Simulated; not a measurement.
Question: These are the eigenvalues of the occupied orbitals of an atom or ion with whole-number occupations (eV). Method: scalar-relativistic Kohn-Sham, PBE, spin-unpolarised, spherical densities, point nucleus; computed with a radial shooting solver on a logarithmic mesh with Libxc functionals.

| orbital | eigenvalue |
|---|---|
| 1s | -150490.5 |
| 2s | -29329.97 |
| 2p | -23268.33 |
| 3s | -7646.900 |
| 3p | -6005.342 |
| 3d | -4821.851 |
| 4s | -2068.126 |
| 4p | -1535.409 |
| 4d | -1084.307 |
| 4f | -634.0014 |
| 5s | -488.9293 |
| 5p | -317.4416 |
| 5d | -161.6323 |
| 6s | -79.2573 |
| 6p | -40.7547 |
| 5f | -20.9281 |

Which element is it, and in what charge state? The configuration may be excited.

Answer: Z = 102, nobelium, charge +2: No2+ in [Rn] 5f14. The list shows which subshells hold electrons but not how many an open one holds; the 1s level, -5530.4 hartree, gives Z - s = 105.2 by -(Z - s)^2/2, which with screening and relativity narrows Z to a few neighbours, and the depths of the outer levels then fix element, charge and occupations together.

Time and hardware: the run behind this took 0.19 s (wall time) on one thread (processor not recorded).
